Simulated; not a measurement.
The gradient vanishes at this geometry of HfBr4.

```xyz
5

Hf     0.0000     0.0000     0.0000
Br     2.5462     0.0000     0.0000
Br     0.0000     2.5462     0.0000
Br    -2.5462     0.0000     0.0000
Br     0.0000    -2.5462     0.0000
```
Charge 0, spin multiplicity 1.

Task: A frequency calculation with B3LYP (VWN5)/def2-TZVP with def2 ECPs, restricted as run follows. What does it show?

Result: First-order saddle, 68i cm⁻¹. Modes (cm⁻¹): 68i, 43, 88, 88, 110, 187, 220, 248, 248. The lowest imaginary mode moves mainly Br2, Br3, Br4, Br5. Stepping along it and relaxing lowers the energy by 50.9 kcal/mol: the bonds are kept, in a shape that is tetrahedral (that point against this one: Br–Hf 2.49 against 2.55 Å; sorted bond angles differing by up to 70°), and the point group is then Td (minimum). Spin–orbit coupling is left out, which matters for heavy atoms.
